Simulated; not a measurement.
trans-Cr(H2O)2(hfac)2 (C10H6CrF12O6), relaxed as a quintet with UKS PBE-D4/def2-SVP, starting from the GFN2-xTB geometry. Force threshold 0.03 eV/Å.

Single mean-field runs in def2-SVP are fitted with def2-universal-jkfit. At PBE-D4/def2-SVP a triplet of charge 0 lies 0.58 eV below the quintet, each at its own geometry.

Start:

```csv
atom,x (Å),y (Å),z (Å)
Cr1,-0.086,0.180,-0.051
O2,1.779,0.771,1.430
H3,2.332,1.516,1.172
H4,2.338,-0.016,1.422
O5,-1.340,-1.621,-1.144
H6,-2.302,-1.594,-1.088
H7,-1.051,-2.434,-0.713
O8,1.328,-0.991,-0.748
C9,1.592,-1.110,-1.980
C10,2.518,-2.292,-2.301
F11,1.887,-3.458,-2.093
F12,3.596,-2.288,-1.505
F13,2.961,-2.310,-3.560
C14,1.140,-0.312,-3.023
C15,0.232,0.729,-2.798
C16,-0.186,1.548,-4.027
F17,-1.015,2.537,-3.711
F18,-0.803,0.786,-4.945
F19,0.874,2.095,-4.646
O20,-0.302,1.043,-1.702
H21,1.482,-0.501,-4.028
O22,-0.976,1.569,0.830
C23,-1.366,1.593,2.029
C24,-1.997,2.921,2.472
F25,-3.171,3.129,1.861
F26,-1.206,3.955,2.163
F27,-2.230,2.987,3.787
C28,-1.251,0.558,2.960
C29,-0.699,-0.669,2.607
C30,-0.573,-1.733,3.710
F31,0.458,-2.550,3.479
F32,-1.674,-2.502,3.773
F33,-0.400,-1.211,4.928
O34,-0.316,-1.046,1.464
H35,-1.573,0.720,3.976
```

```csv
step,energy (eV),largest force component (eV/Å),SCF passes
1,-83672.4938,0.973,39
2,-83672.7797,0.734,30
3,-83672.8572,0.524,25
4,-83672.8748,0.188,26
5,-83672.8824,0.208,26
6,-83672.8889,0.117,24
7,-83672.8942,0.126,27
8,-83672.8972,0.187,25
9,-83672.9004,0.252,25
10,-83672.9033,0.254,25
11,-83672.9057,0.278,25
12 (rejected),-83672.8544,0.833,33
13,-83672.9105,0.094,24
14,-83672.9118,0.057,25
15,-83672.9129,0.052,25
16,-83672.9134,0.065,25
17,-83672.9137,0.016,25
```

Force components are those of the run's own axes.

End:

```
atom    x (Å)    y (Å)    z (Å)
 Cr1  -0.0864   0.1232  -0.0439
  O2   1.9618   0.7927   1.0920
  H3   2.4376   1.4921   0.6043
  H4   2.4335  -0.0281   0.8408
  O5  -1.6641  -1.5485  -0.8234
  H6  -2.5862  -1.2821  -0.6432
  H7  -1.4596  -2.1791  -0.1025
  O8   1.2441  -1.1516  -0.8252
  C9   1.5802  -1.2118  -2.0566
 C10   2.5578  -2.3586  -2.3620
 F11   2.0078  -3.5445  -2.0372
 F12   3.6819  -2.2044  -1.6244
 F13   2.9171  -2.4035  -3.6621
 C14   1.1821  -0.3508  -3.0897
 C15   0.3290   0.7507  -2.8590
 C16   0.0100   1.6510  -4.0714
 F17  -0.7600   2.6885  -3.7285
 F18  -0.6307   0.9360  -5.0258
 F19   1.1537   2.1274  -4.6196
 O20  -0.2099   1.0921  -1.7598
 H21   1.5668  -0.5233  -4.1018
 O22  -1.0961   1.5469   0.8658
 C23  -1.4437   1.5640   2.0917
 C24  -2.1622   2.8610   2.5071
 F25  -3.3028   3.0035   1.8004
 F26  -1.3788   3.9284   2.2582
 F27  -2.4808   2.8735   3.8202
 C28  -1.2518   0.5486   3.0501
 C29  -0.6690  -0.6855   2.7156
 C30  -0.5424  -1.7774   3.7918
 F31   0.7420  -2.1625   3.9213
 F32  -1.2672  -2.8610   3.4270
 F33  -0.9842  -1.3699   5.0002
 O34  -0.2386  -1.0537   1.5717
 H35  -1.5909   0.7166   4.0777
```

By distances, no bond broke or formed. The bond that changes most is Cr1–O20, from 1.88 to 1.97 Å (atoms count from 1).

No frequencies were taken in this run, so the end may be a saddle point.

It took 2.2 min on 2 threads of AMD EPYC 7R13 on a shared host and a share (18 GiB) of an NVIDIA H100 80GB HBM3.
